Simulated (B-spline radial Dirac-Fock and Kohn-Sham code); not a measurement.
## The free uranium atom: differential elastic cross section for electrons at 500 eV

Level of theory: relativistic (Dirac) partial waves in the static field of the Dirac-Fock atom with Furness-McCarthy exchange, without polarisation or absorption potentials; a radial B-spline solver.

```csv
θ (°),dσ/dΩ (a₀²/sr),Sherman function
0,320,0.000
1,309,0.000
2,279,0.000
3,236,0.000
5,147,0.000
7,82.5,0.001
10,35.5,0.003
15,12.9,0.012
20,6.74,0.017
25,3.77,0.008
30,1.82,-0.023
40,0.488,-0.120
50,1.02,0.051
60,0.885,0.132
70,0.158,0.372
80,0.0899,-0.455
90,0.549,-0.153
100,0.581,-0.104
110,0.165,-0.137
120,0.0230,-0.337
130,0.243,-0.044
140,0.265,-0.046
150,0.0419,-0.187
160,0.191,-0.016
170,0.843,-0.001
180,1.24,0.000
```

Question: What integrated cross sections go with this distribution?

Answer: The total elastic cross section is 20.9 a₀², the first transport cross section 4.19 a₀² and the second, weighted with (3/2) sin²θ, 5.79 a₀². The mean deflection is ⟨1 − cos θ⟩ = 0.201, and 8.7 % of the collisions scatter beyond 90°.

On this grid of angles the cross section has minima near 40°, 80°, 120°, 150°, from interference among the few low partial waves with large phase shifts.

Phase shifts modulo π (rad) for κ = −1 to −5: 0.438, 1.226, -1.122, -0.538, 0.081.

Values without a named source are computed, but for edge energies of neutral atoms, which are taken from tables.
